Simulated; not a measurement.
P12+, configuration [He] 2s1.

Method: scalar-relativistic Kohn-Sham, r2SCAN, spin-unpolarised, spherical densities, finite nucleus; meta-GGA in the generalised Kohn-Sham scheme; Fermi nuclear charge, rms radius 3.1889 fm; without spin polarisation the odd electron is poorly described; computed with a radial shooting solver on a logarithmic mesh with Libxc functionals.

Energy parts (hartree):
| part | energy |
|---|---|
| total | -238.68568 |
| kinetic | 239.98002 |
| electron-nucleus | -493.49681 |
| Hartree | 25.14728 |
| exchange-correlation | -10.31617 |

Orbitals (lengths in bohr, moments of r in powers of bohr; <r^-3> diverges for s and p1/2; r(90%) holds 90 % of the orbital's charge):
orbital,occ.,eigenvalue (hartree),r(90%),<r>,<r^-3>
1s,2,-97.77458,0.183,0.1024,-
2s,1,-21.51875,0.666,0.4369,-
2p,0,-20.37965,0.609,0.3790,102.4
3s,0,-8.42500,1.47,1.004,-

The highest occupied level is 2s at -585.56 eV. For comparison, the ionisation energy in NIST's Atomic Spectra Database is 611.74 eV (theoretical). In exact Kohn-Sham theory the highest level is minus the ionisation energy, but local and semilocal functionals leave it too shallow, through self-interaction and a potential that decays too fast; potentials with the right tail come closer. The density falls to 0.001 e/bohr^3 at r = 1.12 bohr. Summed over all electrons, <r^2> = 0.2509 bohr^2, which gives a Langevin (diamagnetic) susceptibility term of -0.199 x 10^-6 cm^3/mol. The electron density at the nucleus is 2360 e/bohr^3 (large components only).

The calculation behind this took 0.05 s (wall time) on one thread (processor not recorded).
